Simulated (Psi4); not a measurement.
C5H4N (SMILES [c-]1ccncc1), charge -1, singlet, at a GFN2-xTB geometry (a gas-phase anion, which may not be bound at this level). Base run: M06-2X/6-311++G** (Psi4).

The Psi4 input:
```
memory 2 GB

molecule {
-1 1
N    -0.00257057    0.00016295    1.38395379
C     0.00286033   -0.00018132   -1.53995306
C     0.01440886    1.12439782    0.66353930
C    -0.01687418   -1.12424154    0.66374596
C    -0.01481043   -1.15986852   -0.71297161
C     0.01745938    1.15970060   -0.71318479
H     0.02606951    2.04296628    1.26508679
H    -0.03076978   -2.04266832    1.26546228
H    -0.02765064   -2.14691273   -1.19244289
H     0.03208109    2.14663188   -1.19283749
}

set {
  basis 6-311++g**
}

energy('m06-2x')
print_variables()
```

Variants of this job, named by their change:

```tsv
change	ΔE vs base (mEh)	basis functions	orbitals kept	SCF cycles
base	0.000	160	160	10
s_tolerance = 1e-6 (with s_orthogonalization canonical)	0.000	160	160	10
puream = off	?	?	?	10
s_tolerance = 1e-2 (with s_orthogonalization canonical)	?	160	?	10
s_tolerance = 1e-4 (with s_orthogonalization canonical)	0.109	160	156	10
s_orthogonalization = partialcholesky	0.000	160	160	10
s_tolerance = 1e-3 (with s_orthogonalization canonical)	0.703	160	151	10
s_tolerance = 1e-5 (with s_orthogonalization canonical)	0.000	160	160	10
s_orthogonalization = symmetric	0.000	160	160	10
```

**Question.** What belongs in the gaps?

**Answer.** 
- puream = off, ΔE vs base (mEh): -1.898
- puream = off, basis functions: 166
- puream = off, orbitals kept: 166
- s_tolerance = 1e-2 (with s_orthogonalization canonical), ΔE vs base (mEh): 4.546
- s_tolerance = 1e-2 (with s_orthogonalization canonical), orbitals kept: 142

A gas-phase anion may not be bound at this level; its values then depend on the basis.
